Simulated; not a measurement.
Ar, 18 electrons, occupied as [Ar]. Calculated with a radial shooting solver on a logarithmic mesh with Libxc functionals: scalar-relativistic Kohn-Sham, PBE, spin-polarised, spherical densities, finite nucleus; Fermi nuclear charge, rms radius 3.4274 fm.

Unscreened Slater integrals over Kohn-Sham orbitals (cm^-1). They are taken over the spin-up orbitals.

| integral | value |
|---|---|
| F0(3p,3p) | 120100 |
| F2(3p,3p) | 59126 |
| F0(3p,3s) | 129440 |
| G1(3p,3s) | 84333 |
| F0(3p,2p) | 166380 |
| F2(3p,2p) | 27173 |
| G0(3p,2p) | 10534 |
| G2(3p,2p) | 10603 |
| F0(3s,3s) | 140990 |
| F0(3s,2p) | 188740 |
| G1(3s,2p) | 13760 |
| F0(2p,2p) | 534010 |
| F2(2p,2p) | 248420 |

Timing: the run behind this took 0.11 s on one thread (processor not recorded).
